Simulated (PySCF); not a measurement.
Gas-phase reaction: 2 MoO2(OH)2 + 3 C4H8 (1-butene) ⇌ 2 MoO3 + 2 C2H4O (ethylene oxide) + 2 C4H10 (n-butane)

Computed with PySCF and rigid-rotor harmonic-oscillator thermochemistry at 1 bar. † marks an energy on the PBE0/def2-TZVP geometry and frequencies; other levels use their own. MP2 and CCSD(T) freeze the core. All species are closed-shell singlets. Mo: scalar-relativistic def2 core potential, no spin-orbit coupling. MP2 isn't extrapolated to the basis-set limit. CCSD(T) isn't extrapolated to the basis-set limit. Strong static correlation: MoO3. Warning, large T1 diagnostic: MoO2(OH)2, MoO3 (CCSD(T)/def2-SVP†).

```csv
level,"ΔH°(298 K), kJ"
BLYP/def2-TZVP†,655
CCSD(T)/def2-SVP†,[?]
MP2/def2-SVP†,[?]
MP2/def2-TZVPP†,613
PBE/def2-SVP,[?]
r2SCAN/def2-TZVP†,[?]
LDA/def2-TZVP†,688
ωB97M-V/def2-TZVP†,705
```

Question: What belongs in the gaps?

Answer: 
- CCSD(T)/def2-SVP†, ΔH°(298 K), kJ: 654
- MP2/def2-SVP†, ΔH°(298 K), kJ: 587
- PBE/def2-SVP, ΔH°(298 K), kJ: 618
- r2SCAN/def2-TZVP†, ΔH°(298 K), kJ: 675
